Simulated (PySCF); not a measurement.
The aim was a calculation of CH6ClGaO3 (SMILES CO.[OH][Ga]([OH])[Cl]), singlet, at a GFN2-xTB geometry (such geometries of metal compounds can be far from the true shape) with CASSCF(6,4)/STO-3G in PySCF.

The PySCF input:
```python
from pyscf import gto, scf, mcscf
import numpy

mol = gto.Mole()
mol.atom = '''
    Ga   -0.234485    0.337174   -0.200608
    Cl    1.598352    1.349679   -0.221398
    O    -1.286001    0.505890    1.207810
    H    -1.427008    1.338152    1.649952
    O    -1.043802   -0.078345   -1.707743
    H    -0.860103    0.370710   -2.527817
    C     0.245522   -2.436146    1.397154
    O    -0.061694   -1.769335    0.179621
    H    -0.406859   -2.107596    2.208362
    H     1.275411   -2.184913    1.645999
    H     0.155691   -3.516205    1.254796
    H    -0.981232   -1.945861   -0.069114
'''
mol.basis = 'sto-3g'
mol.charge = 0
mol.spin = 0
mol.verbose = 4
mol.build()

mf = scf.RHF(mol)
mf.kernel()
mc = mcscf.CASSCF(mf, 4, 7)
mc.fix_spin_(ss=0.0)
mc.kernel()
occ = numpy.linalg.eigvalsh(mc.fcisolver.make_rdm1(mc.ci, mc.ncas, mc.nelecas))[::-1]
ss = mc.fcisolver.spin_square(mc.ci, mc.ncas, mc.nelecas)[0]
print('natural occupations', occ.round(4), ' <S^2>', round(ss, 4))
```

It wrote (shortened):

```
level_shift factor = 0
DIIS = <class 'pyscf.scf.diis.CDIIS'>
diis_start_cycle = 1
diis_space = 8
diis_damp = 0
SCF conv_tol = 1e-09
SCF conv_tol_grad = None
SCF max_cycles = 50
direct_scf = True
direct_scf_tol = 1e-13
Set gradient conv threshold to 3.16228e-05
Initial guess from minao.
init E= -2615.70084169035
  HOMO = -0.527790810560787  LUMO = -0.230634090230919  gap/eV = 8.08605
cycle= 1 E= -2617.78067343521  delta_E= -2.08  |g|= 0.706  |ddm|= 4.02
  HOMO = -0.0610281791329765  LUMO = 0.381919363357886  gap/eV = 12.05322
cycle= 2 E= -2617.97853909507  delta_E= -0.198  |g|= 0.161  |ddm|= 1.27
  HOMO = -0.193264741909199  LUMO = 0.328795254842551  gap/eV = 14.20598
cycle= 3 E= -2617.99150108385  delta_E= -0.013  |g|= 0.0483  |ddm|= 0.355
  HOMO = -0.24748199075061  LUMO = 0.316613908784139  gap/eV = 15.34983
cycle= 4 E= -2617.99271912212  delta_E= -0.00122  |g|= 0.011  |ddm|= 0.105
  HOMO = -0.250522182827786  LUMO = 0.316136241582759  gap/eV = 15.41956
cycle= 5 E= -2617.9928184091  delta_E= -9.93e-05  |g|= 0.00297  |ddm|= 0.0371
  HOMO = -0.25144693744719  LUMO = 0.315817582482504  gap/eV = 15.43605
cycle= 6 E= -2617.99282809013  delta_E= -9.68e-06  |g|= 0.00128  |ddm|= 0.0115
  HOMO = -0.251834115989292  LUMO = 0.315848085312268  gap/eV = 15.44742
cycle= 7 E= -2617.99283040647  delta_E= -2.32e-06  |g|= 0.00046  |ddm|= 0.00689
  HOMO = -0.251896639544777  LUMO = 0.315825360059557  gap/eV = 15.44850
cycle= 8 E= -2617.99283074763  delta_E= -3.41e-07  |g|= 0.000102  |ddm|= 0.00311
  HOMO = -0.251942803091472  LUMO = 0.315825274208003  gap/eV = 15.44976
cycle= 9 E= -2617.99283076293  delta_E= -1.53e-08  |g|= 2.8e-05  |ddm|= 0.000633
  HOMO = -0.251944351138154  LUMO = 0.315825164144825  gap/eV = 15.44980
cycle= 10 E= -2617.99283076404  delta_E= -1.12e-09  |g|= 1.28e-05  |ddm|= 0.000123
  HOMO = -0.251947373483441  LUMO = 0.315825914140609  gap/eV = 15.44990
cycle= 11 E= -2617.99283076432  delta_E= -2.83e-10  |g|= 4.77e-06  |ddm|= 6.98e-05
  HOMO = -0.251947330720191  LUMO = 0.315825901040192  gap/eV = 15.44990
Extra cycle  E= -2617.99283076435  delta_E= -2.46e-11  |g|= 2.96e-06  |ddm|= 1.38e-05
converged SCF energy = -2617.99283076435
Traceback (most recent call last):
  File "input.py", line 29, in <module>
  File "site-packages/pyscf/mcscf/mc1step.py", line 870, in kernel
  File "site-packages/pyscf/mcscf/casci.py", line 875, in check_sanity
  File "site-packages/pyscf/mcscf/casci.py", line 825, in ncore
AssertionError
```

Problem. What went wrong, and how is it mended?

Solution. The active electrons leave an odd number for the core. The run stops with an error: `AssertionError`. Mend: 6 active electrons.
```diff
 mf.kernel()
-mc = mcscf.CASSCF(mf, 4, 7)
+mc = mcscf.CASSCF(mf, 4, 6)
 mc.fix_spin_(ss=0.0)
```
The mended run converges to -2618.00710 Eh.
